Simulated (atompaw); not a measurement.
# Plane-wave convergence, PAW (atompaw) potential for Ce (Z = 58)

```
Element                 : Ce (Z = 58)
Generator               : atompaw 4.2.0.5
Type                    : PAW
Functional              : PBE
Relativity              : scalar-relativistic
Frozen core             : [Kr] 4d10
Valence charge          : 12
Reference configuration : 4f0.5 5s2 5p6 5d1.5 6s2 6p0
Partial waves           : 5s (bound): rc 1.90 bohr; 6s (bound): rc 2.30 bohr; 5p (bound): rc 2.70 bohr; 6p (bound, empty): rc 3.00 bohr; 5d (bound): rc 3.00 bohr; 5d channel at 0.65 Ry: rc 3.00 bohr; 4f (bound): rc 1.20 bohr; 4f channel at 0.6 Ry: rc 1.20 bohr
Local potential         : bessel scheme, radius 2.75 bohr
Core correction         : smooth core density matched at 1.80 bohr
Augmentation charge     : besselshape compensation charge, radius 1.58 bohr; PAW radius 3.00 bohr; waves and projectors: custom rrkj gramschmidtortho
```

The pseudo-atom Hamiltonian at the reference potential is diagonalised in spherical Bessel functions j_l(qr) that vanish at 20 bohr, with q² up to the cutoff. All-electron valence levels (Ry): 5s -3.1044, 6s -0.2850, 5p -1.8015, 6p -0.1010, 5d -0.2621, 4f -0.6090.

Q: How do the lowest levels (Ry) of each channel move with the cutoff, and are there ghosts?

A:

| cutoff (Ry) | s #1 | s #2 | s #3 | p #1 | p #2 | d #1 | f #1 | f #2 | Σ f·Δε (mRy) |
| --- | --- | --- | --- | --- | --- | --- | --- | --- | --- |
| 8 | -3.0915 | -0.2761 | 0.0027 | -1.7942 | -0.0800 | -0.2567 | 0.0922 | 0.1973 | 446.1 |
| 12 | -3.1026 | -0.2831 | 0.0016 | -1.8011 | -0.0958 | -0.2619 | 0.0922 | 0.1969 | 360.6 |
| 18 | -3.1042 | -0.2849 | 0.0013 | -1.8014 | -0.1006 | -0.2621 | 0.0921 | 0.1964 | 351.7 |
| 25 | -3.1042 | -0.2849 | 0.0013 | -1.8015 | -0.1009 | -0.2621 | 0.0921 | 0.1957 | 351.0 |
| 35 | -3.1043 | -0.2850 | 0.0013 | -1.8015 | -0.1009 | -0.2621 | 0.0919 | 0.1928 | 350.5 |
| 45 | -3.1043 | -0.2850 | 0.0013 | -1.8015 | -0.1009 | -0.2621 | 0.0392 | 0.0948 | 324.1 |
| 55 | -3.1043 | -0.2850 | 0.0013 | -1.8015 | -0.1009 | -0.2621 | -0.2838 | 0.0926 | 162.6 |
| 70 | -3.1043 | -0.2850 | 0.0013 | -1.8015 | -0.1009 | -0.2621 | -0.5437 | 0.0925 | 32.6 |
| 90 | -3.1044 | -0.2850 | 0.0013 | -1.8015 | -0.1009 | -0.2621 | -0.6049 | 0.0925 | 2.0 |
| 110 | -3.1044 | -0.2850 | 0.0013 | -1.8015 | -0.1009 | -0.2621 | -0.6070 | 0.0925 | 1.0 |
| 140 | -3.1044 | -0.2850 | 0.0013 | -1.8015 | -0.1009 | -0.2621 | -0.6084 | 0.0925 | 0.3 |
| 400 | -3.1044 | -0.2850 | 0.0013 | -1.8015 | -0.1009 | -0.2621 | -0.6089 | 0.0925 | 0.0 |

Result: no extra level below or beside the all-electron valence levels (s, p, d, f tested); 10 mRy is reached at 80 Ry and 1 mRy at 110 Ry.

The atompaw run behind this took 12 s of wall time on one thread (processor not recorded).
